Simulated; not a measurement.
All-electron atom: Po II in [Hg] 6p3.

All-electron calculation, Dirac Kohn-Sham, PBE, spin-unpolarised, spherical densities, point nucleus; open shells are shared between the two j in proportion to 2j + 1; speed of light set to 685.18 atomic units (5 times the physical value, a model run). Program: a radial shooting solver on a logarithmic mesh with Libxc functionals.

Energy parts (hartree):
part                       energy
total                 -20731.3355
kinetic                20830.2974
electron-nucleus      -49370.8966
Hartree                 8186.8831
exchange-correlation    -377.6195

Orbitals (lengths in bohr, moments of r in powers of bohr; r(90%) holds 90 % of the orbital's charge):
orbital  occ.  eigenvalue (hartree)   <1/r>  r(90%)      <r^2>       <r^4>
1s1/2       2             -3065.228   84.08  0.0319  0.0004298   4.668e-07
2s1/2       2             -520.9929   19.88   0.115   0.006643  0.00007398
2p1/2       2             -502.1832   19.92   0.103   0.004883  0.00004603
2p3/2       4             -499.3836   19.77   0.103   0.004929  0.00004681
3s1/2       2             -125.9438   7.739   0.276    0.04075    0.002466
3p1/2       2             -116.9589   7.696   0.267    0.03736    0.002162
3p3/2       4             -116.3404   7.657   0.268    0.03759    0.002188
3d3/2       4             -99.64009   7.595   0.242    0.02873    0.001431
3d5/2       6             -99.47273   7.583   0.242    0.02880    0.001437
4s1/2       2             -28.97780   3.425   0.587     0.1905     0.05189
4p1/2       2             -24.99244   3.341   0.597     0.1936     0.05484
4p3/2       4             -24.84148   3.327   0.598     0.1948     0.05549
4d3/2       4             -17.49897   3.157   0.618     0.1999     0.06219
4d5/2       6             -17.46258   3.153   0.618     0.2003     0.06244
4f5/2       6              -7.47688   2.859   0.660     0.2096     0.08248
4f7/2       8              -7.46753   2.857   0.661     0.2098     0.08266
5s1/2       2              -5.37732   1.489    1.28     0.9037       1.165
5p1/2       2              -3.99388   1.387    1.37      1.030       1.553
5p3/2       4              -3.96412   1.382    1.38      1.036       1.573
5d3/2       4              -1.68848   1.134    1.71      1.528       3.777
5d5/2       6              -1.68335   1.132    1.72      1.531       3.797
6s1/2       2              -0.77238  0.5627    3.25      5.701       48.39
6p1/2       1              -0.47919  0.4698    3.92      8.112       102.0
6p3/2       2              -0.47607  0.4679    3.94      8.173       103.6

The highest occupied level is 6p3/2 at -12.954 eV. The density falls to 0.001 e/bohr^3 at r = 4.45 bohr.

Timing: the run behind this took 0.25 s of wall time on one thread (processor not recorded).
